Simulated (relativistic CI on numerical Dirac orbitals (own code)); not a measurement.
Calculated at this level of theory: Dirac-Coulomb-Breit CI, orbitals from a KLI potential per configuration, QED by a radiative potential, unscaled Slater integrals (own radial code, finite nucleus).

Configuration list (outside the closed core [Ne]): 3s, 3p, 3d, 4s, 4p, 4d, 4f, 5s, 5p, 5d, 5f, 5g, 6s, 6p, 6d, 7s, 7p. Levels of other configurations are missing.

At this charge energies of transitions that change n are usually good to better than 1 %, and those within a shell (Δn = 0) to a few per cent.

Outline of the computed level scheme of Lv CVI. Lowest level of each configuration: 3s 2S_1/2 at 0.0 eV; 3p 2P°_1/2 at 300.4 eV; 3d 2D_3/2 at 4410.4 eV; 4s 2S_1/2 at 10583.6 eV; 4p 2P°_1/2 at 10702.9 eV; 4d 2D_3/2 at 12361.3 eV; 4f 2F°_5/2 at 12699.3 eV; 5s 2S_1/2 at 15162.5 eV; 5p 2P°_1/2 at 15220.6 eV.

Some strong electric-dipole decays among the lowest 15 levels: 4f 2F°_5/2 → 3d 2D_3/2 (1.8e+15 s⁻¹); 4f 2F°_7/2 → 3d 2D_5/2 (1.8e+15 s⁻¹); 4d 2D_5/2 → 3p 2P°_3/2 (8.5e+14 s⁻¹); 4p 2P°_1/2 → 3s 2S_1/2 (7.0e+14 s⁻¹); 4s 2S_1/2 → 3p 2P°_3/2 (6.1e+14 s⁻¹); 4d 2D_3/2 → 3p 2P°_1/2 (4.0e+14 s⁻¹); 5p 2P°_1/2 → 3s 2S_1/2 (3.6e+14 s⁻¹); 5s 2S_1/2 → 3p 2P°_3/2 (2.5e+14 s⁻¹).

Cost: the run behind this took 1.6 s on one thread (processor not recorded).
